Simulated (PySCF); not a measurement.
Compound: C10H9F.
Atom-mapped SMILES: `[F:1][CH2:2][C:3]1=[CH:4][CH2:5][c:6]2[cH:7][cH:8][cH:9][cH:10][c:11]21`

NICS = −σ at a ghost point: NICS(0) at the centroid of the ring atoms, NICS(1) 1 Å to either side along the normal of their mean plane, zz for the tensor component along that normal. Level: GIAO PBE0/pcSseg-1 (PySCF, non-relativistic, gas phase) on the PBE0-D3(BJ)/def2-SVP geometry, one conformer.

Rings: 1. C3–C4–C5–C6–C11; 2. C6–C7–C8–C9–C10–C11.

```
set  NICS(0)  NICS(1), two faces  NICS(1)zz, two faces
  P     -8.7       -11.4 / -11.4         -28.3 / -28.3
  Q     -0.8         -4.3 / -4.3           -6.0 / -6.0
```

Task: Which set (ppm) belongs to which ring?

Result: P = 2, Q = 1.
- 1 (5-membered carbocycle; formal bonds 1 aromatic, 1 double, 3 single): mean NICS(1)zz -6.0 ppm, shielded. C5 has four or more neighbours, and the NICS criterion for π rings isn't applied.
- 2 (6-membered carbocycle; formal bonds all aromatic): mean NICS(1)zz -28.3 ppm, shielded. For a flat ring without four-coordinate atoms the NICS criterion counts such a value as aromatic, though in fused rings the probe also feels the neighbouring ring.

Task: How do the rings differ in shape?

Result: 
| ring | bond lengths (Å) | rms pucker (Å) | HOMA | nearest outside atom to a NICS(1) probe (Å) |
| --- | --- | --- | --- | --- |
| 1 | 1.349, 1.499, 1.502, 1.410, 1.467 | 0.00 | – | hydrogen 1.94 |
| 2 | 1.388, 1.399, 1.397, 1.396, 1.395, 1.410 | 0.00 | 0.97 | hydrogen 2.67 |

HOMA = 1 − mean of α(R − Ropt)² over the ring bonds, with Krygowski's 1993 parameters (CC: Ropt 1.388 Å, α 257.7 Å⁻²). A dash marks a ring with a four-coordinate atom, a triple bond, no multiple bond or a kind of bond without parameters.

Shape of the structure used: `[F:1][CH2:2][C:3]1=[CH:4][CH2:5][c:6]2[cH:7][cH:8][cH:9][cH:10][c:11]21`: F1–C2–C3–C4 1°.

The PBE0/pcSseg-1 NMR shielding run behind this (20 atoms in its input) needed 62 s of wall time on one thread of Arm Neoverse V2, with a peak memory of 1.2 GiB. The machine was shared with other jobs, which can slow a run.
